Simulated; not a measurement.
Reactions of `B[NH][AlH][Cl]`.

Program: an electronic-structure code. Geometries: PBE0-D4/def2-TZVP. ΔE: electronic, gas phase. CCSD(T)/CBS is the MP2 limit (def2-TZVPP, def2-QZVPP) plus CCSD(T) − MP2 in def2-TZVPP, frozen cores. This one scheme is used for every species. DFT in def2-TZVPP. Each species was taken in one conformer, which may not be the lowest. Close contacts that the SMILES don't draw, and that count in the energies: H···Al 1.99 Å in `B[NH][AlH][Cl]`; S···B 2.10 Å in `B[Si](C)(F)S`.

```
                                                                           reaction  CCSD(T)/CBS(def2) (eV)
           `B[NH][AlH][Cl]` + `N=C(O)[SiH3]` → `B/N=C(/O)[SiH3]` + `[NH2][AlH][Cl]`                    0.15
                             `B[NH][AlH][Cl]` + `CNBN` → `BNBNC` + `[NH2][AlH][Cl]`                       ?
`B[NH][AlH][Cl]` + `CC(F)([SiH3])[SiH3]` → `BC(C)(F)[SiH3]` + `[SiH3][NH][AlH][Cl]`                       ?
    `B[NH][AlH][Cl]` + `[AlH2][O][SiH3]` → `[BH2][AlH][O][SiH3]` + `[NH2][AlH][Cl]`                    1.59
                                  `B[NH][AlH][Cl]` + CH₃OH → `C[O][AlH][Cl]` + `BN`                       ?
                `B[NH][AlH][Cl]` + `C[SiH](F)S` → `B[Si](C)(F)S` + `[NH2][AlH][Cl]`                    1.44
                                    `B[NH][AlH][Cl]` + H₂O → `[OH][AlH][Cl]` + `BN`                   -0.67
               `B[NH][AlH][Cl]` + methyl acrylate → `B[NH][AlH][O]C` + `C=CC(=O)Cl`                    0.96
                        `B[NH][AlH][Cl]` + `C[SiH2]C` → `C[SiH](C)[AlH][Cl]` + `BN`                    0.82
               `B[NH][AlH][Cl]` + `CC(C)O[SiH3]` → `CC(C)[O][AlH][Cl]` + `BN[SiH3]`                   -0.18
```

Q: Fill in the missing values. (An estimate is asked.)

A: Computed: `B[NH][AlH][Cl]` + `CNBN` → `BNBNC` + `[NH2][AlH][Cl]`: 0.00 eV; `B[NH][AlH][Cl]` + `CC(F)([SiH3])[SiH3]` → `BC(C)(F)[SiH3]` + `[SiH3][NH][AlH][Cl]`: +0.47 eV; `B[NH][AlH][Cl]` + CH₃OH → `C[O][AlH][Cl]` + `BN`: -0.67 eV.

Largest T1 diagnostic: 0.015, for `B/N=C(/O)[SiH3]`.

Wall-clock times of runs on species here (3 to 15 atoms): PBE0-D4/def2-TZVPP single point (26 runs), 0.2 to 12 s each on 2 to 4 threads; PBE0-D4/def2-TZVP vibrational analysis (22 runs), 0.8 s to 4.1 min each on 2 to 4 threads, plus one NVIDIA H100 GPU for one of the runs. They ran on various AMD EPYC, Arm Neoverse and Intel Xeon processors (where recorded). Some hosts and some GPUs were shared with other jobs. The program was a development build.
